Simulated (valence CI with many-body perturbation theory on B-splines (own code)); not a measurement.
**Energy levels of Bk XLVIII**

Method: configuration interaction combined with many-body perturbation theory (CI+MBPT): four valence electrons over a frozen Dirac-Fock core [Kr] 4d10, radial functions for each j: 7 s, 7 p, 7 d, 7 f, 4 g, 2 h, with the one-electron correlation potential Σ1 (screened to all orders), the two-electron term Σ2, the three-electron term Σ3, Breit, model QED; selected single and double excitations, second order for the rest, scaled by the run's own slope (own B-spline code, finite nucleus).

The last digits are not significant, and no measured levels were compared; by estimate large intervals hold to a few tenths of a per cent, small ones and those within an open d or f shell to about a per cent. The list stops below the first excitations out of the core.

Levels 1 to 45 of 107, with energies above the lowest level, (4f5/2^4) J=4. "Leading %" is the weight of the configuration and term that name the level; weights of strongly mixed levels are sums over their largest components and can fall short. In the jj column 3d3/2^4 stands for four electrons in 3d with j = 3/2. Lifetimes count E1, E2, E3, M1 and M2 decay at the calculated energies, and are blank where another channel may lead or the interval is too uncertain; long ones can be off by a factor of two.

| No. | Configuration | Term | J | E (cm⁻¹) | Leading % | Lifetime | Leading jj |
| --- | --- | --- | --- | --- | --- | --- | --- |
| 1 | 4f⁴ | ⁵I | 4 | 0 | 42 |  | 4f5/2^4 (94 %) |
| 2 | 4f⁴ | ³F | 2 | 48655 | 37 | 27.6 s | 4f5/2^4 (98 %) |
| 3 | 4f⁴ | ⁵I | 5 | 125520 | 71 | 13.4 μs | 4f5/2^3 4f7/2 (95 %) |
| 4 | 4f⁴ | ³P | 0 | 149570 | 58 | 156 ms | 4f5/2^4 (96 %) |
| 5 | 4f⁴ | ⁵I | 4 | 155090 | 34 | 15.8 μs | 4f5/2^3 4f7/2 (92 %) |
| 6 | 4f⁴ | ⁵F | 1 | 165130 | 61 | 30.3 μs | 4f5/2^3 4f7/2 (98 %) |
| 7 | 4f⁴ | ³K | 6 | 166840 | 41 | 584 μs | 4f5/2^3 4f7/2 (89 %) |
| 8 | 4f⁴ | ³L | 7 | 176160 | 36 | 75.7 ms | 4f5/2^3 4f7/2 (94 %) |
| 9 | 4f⁴ | ³G | 3 | 178610 | 44 | 38.3 μs | 4f5/2^3 4f7/2 (98 %) |
| 10 | 4f⁴ | ⁵G | 2 | 181830 | 41 | 30.9 μs | 4f5/2^3 4f7/2 (98 %) |
| 11 | 4f⁴ | ³M | 8 | 182170 | 32 | 524 ms | 4f5/2^3 4f7/2 (97 %) |
| 12 | 4f⁴ | ⁵G | 3 | 187810 | 40 | 12.8 μs | 4f5/2^3 4f7/2 (98 %) |
| 13 | 4f⁴ | ³P | 2 | 197850 | 30 | 78.0 μs | 4f5/2^3 4f7/2 (94 %) |
| 14 | 4f⁴ | ³G | 5 | 216570 | 25 | 104 μs | 4f5/2^3 4f7/2 (93 %) |
| 15 | 4f⁴ | ³F | 4 | 244560 | 26 | 136 μs | 4f5/2^3 4f7/2 (90 %) |
| 16 | 4f⁴ | ⁵D | 1 | 266050 | 63 | 21.0 μs | 4f5/2^3 4f7/2 (97 %) |
| 17 | 4f⁴ | ⁵I | 6 | 279040 | 54 | 7.44 μs | 4f5/2^2 4f7/2^2 (87 %) |
| 18 | 4f⁴ | ⁵G | 4 | 280730 | 25 | 56.1 μs | 4f5/2^3 4f7/2 (77 %) |
| 19 | 4f⁴ | ³H | 6 | 290580 | 31 | 68.8 μs | 4f5/2^3 4f7/2 (84 %) |
| 20 | 4f⁴ | ⁵I | 7 | 301390 | 51 | 13.0 μs | 4f5/2^2 4f7/2^2 (90 %) |
| 21 | 4f⁴ | ³G | 5 | 303400 | 26 | 72.8 μs | 4f5/2^3 4f7/2 (68 %) |
| 22 | 4f⁴ | ⁵D | 2 | 306620 | 39 | 49.0 μs | 4f5/2^3 4f7/2 (67 %) |
| 23 | 4f⁴ | ⁵D | 3 | 308320 | 28 | 83.9 μs | 4f5/2^3 4f7/2 (74 %) |
| 24 | 4f⁴ | ³M | 8 | 312830 | 39 | 15.1 μs | 4f5/2^2 4f7/2^2 (92 %) |
| 25 | 4f⁴ | ³H | 4 | 319470 | 28 | 6.38 μs | 4f5/2^2 4f7/2^2 (95 %) |
| 26 | 4f⁴ | ³I | 5 | 324650 | 18 | 9.14 μs | 4f5/2^2 4f7/2^2 (89 %) |
| 27 | 4f⁴ | ⁵F | 2 | 327230 | 54 | 8.16 μs | 4f5/2^2 4f7/2^2 (96 %) |
| 28 | 4f⁴ | ³G | 3 | 329810 | 45 | 9.11 μs | 4f5/2^2 4f7/2^2 (97 %) |
| 29 | 4f⁴ | ³P | 1 | 338780 | 62 | 12.1 μs | 4f5/2^2 4f7/2^2 (97 %) |
| 30 | 4f⁴ | ⁵S | 2 | 344090 | 34 | 10.6 μs | 4f5/2^2 4f7/2^2 (84 %) |
| 31 | 4f⁴ | ³M | 9 | 345280 | 72 | 18.9 μs | 4f5/2^2 4f7/2^2 (100 %) |
| 32 | 4f⁴ | ³L | 8 | 348390 | 62 | 36.4 μs | 4f5/2^2 4f7/2^2 (98 %) |
| 33 | 4f⁴ | ³F | 4 | 351900 | 45 | 14.4 μs | 4f5/2^2 4f7/2^2 (95 %) |
| 34 | 4f⁴ | ³P | 0 | 356520 | 91 | 35.1 μs | 4f5/2^2 4f7/2^2 (98 %) |
| 35 | 4f⁴ | ³H | 5 | 358070 | 43 | 18.0 μs | 4f5/2^2 4f7/2^2 (90 %) |
| 36 | 4f⁴ | ³F | 2 | 360940 | 39 | 8.29 μs | 4f5/2^2 4f7/2^2 (96 %) |
| 37 | 4f⁴ | ³I | 6 | 361160 | 53 | 22.5 μs | 4f5/2^2 4f7/2^2 (96 %) |
| 38 | 4f⁴ | ³I | 7 | 371550 | 41 | 26.4 μs | 4f5/2^2 4f7/2^2 (95 %) |
| 39 | 4f⁴ | ³D | 3 | 372660 | 38 | 21.3 μs | 4f5/2^2 4f7/2^2 (86 %) |
| 40 | 4f⁴ | ³H | 4 | 375450 | 23 | 9.26 μs | 4f5/2^2 4f7/2^2 (75 %) |
| 41 | 4f⁴ | ³H | 6 | 378320 | 34 | 23.7 μs | 4f5/2^2 4f7/2^2 (87 %) |
| 42 | 4f⁴ | ¹N | 10 | 388050 | 50 | 1.47 ms | 4f5/2^2 4f7/2^2 (95 %) |
| 43 | 4f⁴ | ³H | 4 | 396700 | 39 | 15.1 μs | 4f5/2^2 4f7/2^2 (98 %) |
| 44 | 4f⁴ | ³K | 6 | 401800 | 39 | 18.8 μs | 4f5/2^2 4f7/2^2 (91 %) |
| 45 | 4f⁴ | ³I | 5 | 406230 | 30 | 23.6 μs | 4f5/2^2 4f7/2^2 (80 %) |

Where two levels of one J and parity lie close, their mixing, g and order are uncertain.

The ionisation energy to 4f³ ⁴I°9/2 of the next ion comes out as 2438.8 eV (NIST: 2410 ± 120 eV (theoretical)). All 107 levels together are meant to be complete up to 2162200 cm⁻¹.

Time and hardware: the calculation behind this took 2.9 min of wall time on one thread of Intel Xeon at 2.3 GHz. The host was shared, so the time is rough.
